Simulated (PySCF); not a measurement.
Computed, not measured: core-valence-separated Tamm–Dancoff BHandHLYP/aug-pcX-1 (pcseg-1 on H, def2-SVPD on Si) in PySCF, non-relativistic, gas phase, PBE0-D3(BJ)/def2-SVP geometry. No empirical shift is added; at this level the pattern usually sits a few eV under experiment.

Main lines of an unknown, eV (oscillator strength): C K: 285.0 (0.046), 285.4 (0.016), 285.5 (0.039), 285.6 (0.017), 285.7 (0.042). Listed: the first five lines at most of each edge with a tenth or more of its strongest line's intensity; roots within 0.03 eV on the same or equivalent atoms are summed. Only the lowest roots were sought, and the top ones are left out.

Question: Which candidate gives them?
A. `C1([SiH2]C)CCC1`
B. `C/C=C(\C)C[SiH3]`
C. `[SiH3]C1CCCC1`
D. `CC(C)[SiH]1CC1`

Answer: D. 

- `CC(C)[SiH]1CC1`: C K: 285.0 (0.046), 285.4 (0.016), 285.5 (0.039), 285.6 (0.017), 285.7 (0.042). First C line listed at 285.0 eV, hole on the sp3 carbon bound to silicon.
- `C[SiH2]C1CCC1`: C K: 285.3 (0.016), 285.5 (0.011), 285.6 (0.023), 285.8 (0.059), 285.8 (0.012). First C line listed at 285.3 eV, hole on the sp3 carbon bound to silicon.
- `C/C=C(\C)C[SiH3]`: C K: 282.9 (0.055), 283.1 (0.062), 285.4 (0.010), 285.4 (0.007), 285.5 (0.007). First C line listed at 282.9 eV, hole on the alkene CH carbon (1s→π*).
- `[SiH3]C1CCCC1`: C K: 285.3 (0.017), 285.4 (0.029), 285.6 (0.028), 285.7 (0.045), 285.9 (0.024). First C line listed at 285.3 eV, hole on the sp3 carbon bound to silicon.

One conformer each; other structures than these candidates weren't tested.

Shape of the structure used: `[CH3:1][CH:2]([CH3:3])[SiH:4]1[CH2:5][CH2:6]1`: C1–C2–Si4–C5 88°.

Cost: 4 timed runs behind this (inputs of 18 atoms) needed 36 to 56 s of wall time each, on one thread of Arm Neoverse V1 or Intel Xeon at 2.5 GHz (where recorded). Some hosts were shared with other jobs, which can slow a run.
